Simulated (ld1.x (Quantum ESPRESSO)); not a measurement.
## Np, TM: configuration errors across variants

neptunium, norm-conserving Troullier–Martins (Kleinman–Bylander form), made with ld1.x (Quantum ESPRESSO) 7.5 (PBEsol, scalar-relativistic). Core [Xe] 4f14 5d10, reference 5f4 6s2 6p6 6d1 7s1 7p1. Waves: 6s (bound): rc 1.45 bohr; 6p (bound): rc 2.00 bohr; 5f (bound): rc 1.55 bohr; 6d (bound): rc 2.50 bohr. Local part: the d channel. Core correction: none.

Occupied shells without a wave of their own: 7p, 7s. They enter only through the test configuration that unscreens the potential.

All-electron excitation energies from the reference (eV): (1) 5f4 6s2 6p6 6d1 7s2 7p0 -3.321; (2) 5f4 6s2 6p6 6d1 7s1 7p0 3.535; (3) 5f4 6s2 6p6 6d1 7s0 7p0 15.771; (4) 5f3 6s2 6p6 6d1 7s2 7p0 6.305; (5) 5f4 6s2 6p6 6d0 7s2 7p1 -1.724; (6) 5f3 6s2 6p6 6d2 7s1 7p0 7.251; (7) 5f4 6s2 6p6 6d1 7s0 7p2 3.506.

For the base: The 7p, 7s levels have no wave, so the channel is fitted at the deeper level alone: the likely source of the large errors.

On the changes marked as counting shells twice: ld1.x takes every shell without a wave as core, so the model core holds the marked electrons as well and exchange and correlation see them twice. This cancels in the reference configuration, but the file is broken for other ones, and its errors say nothing about a proper core correction.

Tests that are not counted but printed errors over 1 eV. “local potential all-electron potential smoothed inside 1.10 bohr (lloc = -1)”: all (the test run did not reproduce the reference configuration, from which every error is measured).

3 further variants failed, have other tests or too few solved ones, and are left out.

The file “base” misses its own reference levels by 0.4 eV. The file “local potential all-electron potential smoothed inside 1.10 bohr (lloc = -1)” misses its own reference levels by 8.8 eV. The file “wave 6s (bound): rc 1.45 bohr becomes 6s (bound): rc 1.44 bohr” misses its own reference levels by 0.4 eV. The file “core correction a·sin(br)/r model core inside 0.78 bohr (7p, 7s counted twice)” misses its own reference levels by 0.4 eV.

Errors AE − PS in meV (a dash: test not solved or not reliable):

```tsv
change	(1)	(2)	(3)	(4)	(5)	(6)	(7)	bound ghosts
base	+363	-26	-718	+916	+453	+20	-453	none
local potential all-electron potential smoothed inside 1.10 bohr (lloc = -1)	–	–	–	–	–	–	–	not determined
wave 6s (bound): rc 1.45 bohr becomes 6s (bound): rc 1.44 bohr	+363	-26	-718	+916	+453	+20	-453	none
core correction a·sin(br)/r model core inside 0.78 bohr (7p, 7s counted twice)	+315	-209	-1262	+706	+436	-213	-493	none
```

Give the same row for: wave 6p (bound): rc 2.00 bohr becomes 6p (bound): rc 1.74 bohr.

+366, -21, -710, +918, +453, +22, -457; bound ghosts: none.

Run times: 5 timed runs behind this took 2.1 to 9.4 s of wall time each (median 4.5 s), on one thread (processor not recorded).
